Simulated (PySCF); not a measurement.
**[AtS3]-: fields on a plane**

These are results of PySCF, PBE0, basis At def2-SVPD with ECP60, S def2-SVPD (scalar-relativistic core potentials, no spin–orbit coupling, density fitting), not measurements.

The singlet minimum has At–S 2.439 Å (×3); S–At–S 109.8° (×3).

The plane holds At1 at (0.00, 0.00), S2 at (2.44, 0.00), S3 at (-0.83, 2.29) Å. Columns run from x = -2.85 to 4.65 Å, rows from y = 4.65 (top) to -1.95 Å, in steps of 0.3 Å. Other isomers or separated fragments may lie lower. Core electrons replaced by a potential are absent, the electrostatic potential uses the reduced nuclear charge, and values within about 0.7 Å of such atoms have no physical meaning.

Give the electrostatic potential (V) (cut at 20 V). Every second row and column.


```
-2.9 -3.0 -3.1 -3.3 -3.5 -3.6 -3.6 -3.4 -3.2 -3.0 -2.8 -2.6 -2.5
-3.2 -3.3 -3.2 -3.2 -3.7 -4.2 -4.2 -3.9 -3.6 -3.3 -3.1 -2.9 -2.7
-3.6 -3.5 -1.9  1.1 -0.7 -4.2 -4.8 -4.4 -4.0 -3.7 -3.4 -3.2 -2.9
-4.1 -3.5  5.3 20.0 20.0 -0.7 -5.0 -4.8 -4.4 -4.2 -3.9 -3.5 -3.1
-4.5 -4.0 12.9 20.0 20.0  4.8 -4.2 -4.8 -4.8 -4.7 -4.4 -3.9 -3.4
-4.5 -4.7  1.7 20.0 20.0  2.9 -2.2 -3.9 -4.7 -5.0 -4.7 -4.2 -3.6
-4.2 -4.3 -2.5  3.7 13.4 16.5  5.8 -1.0 -0.4  1.0 -2.3 -3.8 -3.6
-3.7 -3.3 -0.9 11.7 20.0 20.0 20.0  6.2 20.0 20.0 13.5 -1.9 -3.4
-3.4 -2.9  0.0 16.2 20.0 20.0 20.0  9.3 20.0 20.0 20.0 -0.9 -3.2
-3.4 -3.1 -1.4  5.9 20.0 20.0 16.3  2.2  9.3 19.0  3.3 -2.7 -3.4
-3.4 -3.4 -2.9 -0.9  2.8  4.4  1.1 -2.5 -3.8 -3.8 -4.1 -3.9 -3.5
-3.3 -3.5 -3.5 -3.1 -2.4 -2.0 -2.5 -3.6 -4.5 -4.7 -4.4 -3.9 -3.4
```

Give the electron density (e/Å³) (cut at 5 e/Å³). Every second row and column.


```
0.00 0.00 0.00 0.00 0.00 0.00 0.00 0.00 0.00 0.00 0.00 0.00 0.00
0.00 0.00 0.01 0.02 0.03 0.01 0.00 0.00 0.00 0.00 0.00 0.00 0.00
0.00 0.02 0.08 0.20 0.21 0.09 0.02 0.00 0.00 0.00 0.00 0.00 0.00
0.01 0.07 0.43 1.12 1.17 0.35 0.06 0.01 0.00 0.00 0.00 0.00 0.00
0.02 0.12 0.88 5.00 5.00 0.56 0.08 0.01 0.01 0.01 0.01 0.00 0.00
0.01 0.09 0.47 1.07 0.92 0.35 0.09 0.04 0.05 0.06 0.04 0.01 0.00
0.01 0.04 0.13 0.35 0.64 0.65 0.29 0.15 0.31 0.45 0.20 0.04 0.01
0.00 0.01 0.07 0.44 5.00 5.00 1.27 0.46 1.08 2.32 0.71 0.10 0.01
0.00 0.01 0.07 0.58 5.00 5.00 2.28 0.59 1.55 5.00 0.84 0.11 0.01
0.00 0.01 0.05 0.28 1.32 2.33 0.59 0.28 0.72 1.05 0.40 0.06 0.01
0.00 0.01 0.03 0.08 0.18 0.20 0.10 0.08 0.14 0.17 0.08 0.02 0.00
0.00 0.00 0.01 0.02 0.03 0.03 0.02 0.01 0.02 0.03 0.02 0.00 0.00
```

The lowest empty level of this anion is unbound, so it and the gap depend on the basis. No spin–orbit coupling is included, which matters more the heavier the element.

The PySCF run behind this (4 atoms in its input) took 1.1 s of wall time on 2 threads of Arm Neoverse V2. The host was shared, so the time is rough.
